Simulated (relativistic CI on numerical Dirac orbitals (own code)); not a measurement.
## Og65+: computed level list

These numbers are calculated, not measured: Dirac-Coulomb-Breit CI, orbitals from a KLI potential per configuration, QED by a radiative potential, unscaled Slater integrals (own radial code, finite nucleus).

Configuration list (outside the closed core [Ar] 3d10): 4s2.4p6.4d10.4f7, 4s2.4p6.4d9.4f8, 4s2.4p6.4d10.4f6.5s, 4s2.4p5.4d10.4f8, 4s2.4p6.4d10.4f5.5s2, 4s2.4p6.4d10.4f6.5p, 4s.4p6.4d10.4f8, 4s2.4p6.4d10.4f6.6s, 4p6.4d10.4f9, 4p6.4d10.4f7.5s2. Levels of other configurations are missing.

The lowest level is 4s2.4p6.4d10.4f7 4D°_7/2, with 20 % of that term; Hund's rules for 4s2.4p6.4d10.4f7 give 8S° with J = 7/2, of which the calculation keeps J, while another term leads.

```csv
No.,Configuration,Term,J,E (eV),%,Next component (%),Lifetime (s)
1,4s2.4p6.4d10.4f7,4D°,7/2,0.000,20,18 2F°,
2,4s2.4p6.4d10.4f7,6P°,7/2,45.701,25,20 4H°,4.71e-07
3,4s2.4p6.4d10.4f7,4H°,9/2,53.656,23,20 4G°,7.33e-07
4,4s2.4p6.4d10.4f7,4F°,5/2,54.156,22,19 4D°,4.00e-07
5,4s2.4p6.4d10.4f7,2L°,17/2,55.252,28,27 4K°,
6,4s2.4p6.4d10.4f7,2H°,11/2,59.296,23,18 2I°,9.41e-04
7,4s2.4p6.4d10.4f7,2F°,7/2,59.937,20,18 4D°,9.94e-06
8,4s2.4p6.4d10.4f7,2I°,13/2,60.031,26,19 4H°,6.10e-01
9,4s2.4p6.4d10.4f7,2G°,9/2,62.593,20,17 2H°,8.74e-06
10,4s2.4p6.4d10.4f7,4S°,3/2,63.292,19,18 2P°,1.70e-04
11,4s2.4p6.4d10.4f7,4I°,15/2,64.217,22,21 2K°,3.59e-04
12,4s2.4p6.4d10.4f7,4H°,11/2,67.890,19,18 2H°,1.93e-04
13,4s2.4p6.4d10.4f7,4D°,5/2,69.176,20,17 2F°,1.01e-05
14,4s2.4p6.4d10.4f7,2I°,13/2,70.280,21,19 4H°,5.18e-04
15,4s2.4p6.4d10.4f7,2G°,7/2,72.275,22,19 4G°,3.20e-05
16,4s2.4p6.4d10.4f7,4D°,3/2,75.177,28,24 2D°,4.15e-05
17,4s2.4p6.4d10.4f7,2H°,9/2,77.988,25,24 2G°,9.95e-05
18,4s2.4p6.4d10.4f7,4D°,1/2,78.237,57,27 2P°,1.48e-03
19,4s2.4p6.4d10.4f7,2F°,5/2,89.668,37,26 4G°,1.36e-05
20,4s2.4p6.4d10.4f7,8S°,7/2,96.372,31,15 2F°,2.34e-07
21,4s2.4p6.4d10.4f7,6D°,9/2,103.328,25,23 6I°,3.51e-07
22,4s2.4p6.4d10.4f7,6I°,17/2,104.602,30,23 4N°,5.16e-07
23,4s2.4p6.4d10.4f7,6P°,5/2,106.286,32,19 4G°,2.36e-07
24,4s2.4p6.4d10.4f7,6I°,11/2,106.571,33,19 4H°,5.08e-07
25,4s2.4p6.4d10.4f7,6I°,15/2,107.733,30,27 4K°,6.71e-07
26,4s2.4p6.4d10.4f7,6D°,7/2,108.616,23,15 6I°,3.90e-07
27,4s2.4p6.4d10.4f7,6I°,13/2,108.725,33,15 4H°,7.06e-07
28,4s2.4p6.4d10.4f7,2O°,23/2,108.971,46,30 4N°,
29,4s2.4p6.4d10.4f7,2M°,19/2,109.598,31,28 4N°,1.33e-06
30,4s2.4p6.4d10.4f7,4F°,3/2,110.752,17,17 6F°,2.51e-07
31,4s2.4p6.4d10.4f7,4H°,13/2,112.262,31,22 4L°,5.96e-07
32,4s2.4p6.4d10.4f7,4G°,11/2,112.880,22,22 4K°,4.04e-07
33,4s2.4p6.4d10.4f7,2N°,21/2,113.127,31,24 4N°,1.86e-03
34,4s2.4p6.4d10.4f7,6G°,7/2,113.273,28,15 4D°,2.91e-07
35,4s2.4p6.4d10.4f7,4G°,9/2,113.292,25,20 4H°,5.73e-07
36,4s2.4p6.4d10.4f7,6D°,1/2,113.626,38,23 4P°,4.03e-07
37,4s2.4p6.4d10.4f7,4L°,15/2,114.907,25,19 2K°,8.37e-07
38,4s2.4p6.4d10.4f7,6P°,3/2,114.919,32,21 2D°,5.71e-07
39,4s2.4p6.4d10.4f7,4H°,11/2,115.100,33,23 4I°,8.67e-07
40,4s2.4p6.4d10.4f7,4D°,5/2,115.480,20,20 2F°,5.51e-07
41,4s2.4p6.4d10.4f7,2G°,9/2,116.986,17,15 6G°,6.23e-07
42,4s2.4p6.4d10.4f7,4K°,15/2,117.354,28,21 4I°,8.43e-07
43,4s2.4p6.4d10.4f7,4K°,11/2,117.426,21,21 6G°,5.23e-07
44,4s2.4p6.4d10.4f7,4G°,7/2,117.652,34,18 2G°,8.02e-07
45,4s2.4p6.4d10.4f7,2I°,13/2,117.939,18,14 4H°,8.97e-07
46,4s2.4p6.4d10.4f7,4I°,15/2,118.209,26,23 2K°,1.16e-06
47,4s2.4p6.4d10.4f7,2H°,9/2,118.512,35,25 4I°,1.38e-06
48,4s2.4p6.4d10.4f7,2M°,19/2,118.663,34,23 4L°,1.86e-05
49,4s2.4p6.4d10.4f7,2L°,17/2,118.894,38,29 2M°,1.40e-05
50,4s2.4p6.4d10.4f7,4D°,5/2,119.045,20,16 4G°,4.07e-07
51,4s2.4p6.4d10.4f7,2I°,13/2,119.848,47,20 4I°,4.04e-06
52,4s2.4p6.4d10.4f7,4L°,17/2,119.875,36,29 4K°,1.51e-06
53,4s2.4p6.4d10.4f7,4H°,9/2,121.431,28,15 4G°,5.56e-07
54,4s2.4p6.4d10.4f7,2K°,13/2,121.676,21,20 4H°,1.08e-06
55,4s2.4p6.4d10.4f7,4H°,11/2,121.785,26,18 4I°,1.01e-06
56,4s2.4p6.4d10.4f7,4D°,3/2,122.003,33,25 4F°,6.22e-07
57,4s2.4p6.4d10.4f7,4F°,7/2,122.543,24,19 2F°,1.35e-06
58,4s2.4p6.4d10.4f7,2F°,5/2,122.786,40,39 4G°,2.11e-06
59,4s2.4p6.4d10.4f7,4D°,1/2,123.754,43,38 2P°,6.72e-06
60,4s2.4p6.4d10.4f7,4F°,3/2,124.454,29,19 4D°,7.20e-07
61,4s2.4p6.4d10.4f7,4H°,7/2,124.474,30,17 4F°,5.87e-07
62,4s2.4p6.4d10.4f7,2I°,13/2,125.273,19,18 4I°,7.35e-07
63,4s2.4p6.4d10.4f7,2I°,11/2,125.492,24,22 2H°,9.96e-07
64,4s2.4p6.4d10.4f7,4K°,15/2,125.780,29,28 2K°,1.71e-06
65,4s2.4p6.4d10.4f7,4D°,5/2,125.998,40,17 4P°,1.08e-06
66,4s2.4p6.4d10.4f7,2G°,7/2,126.539,33,23 4G°,9.42e-07
67,4s2.4p6.4d10.4f7,2L°,17/2,127.101,32,30 2M°,5.51e-05
68,4s2.4p6.4d10.4f7,2G°,9/2,127.555,28,26 4G°,1.81e-06
69,4s2.4p6.4d10.4f7,2M°,19/2,128.432,46,31 4L°,3.32e-05
70,4s2.4p6.4d10.4f7,4G°,11/2,129.783,29,21 2H°,1.65e-06
```

Energies count from the lowest computed level; ° marks odd parity; lifetimes are radiative, by E1, M1, E2, M2 decay to levels of this space only; some are left blank where a channel outside the calculation adds to the decay or the decay crosses a small, uncertain gap.

The mean weight of the leading LS term, summed over parents, in these 70 levels is 29 %, and that of the leading jj configuration (from the same eigenvectors) 97 %, so jj coupling describes them better and the LS labels are nominal.

At this charge energies of transitions that change n are usually good to better than 1 %, and those within a shell (Δn = 0) to a few per cent.

LS names give the leading component of a level, which can be under half, so a name can repeat, a term be missing and a line seem to break the LS rules.

The calculation behind this took 7.7 s on one thread (processor not recorded).
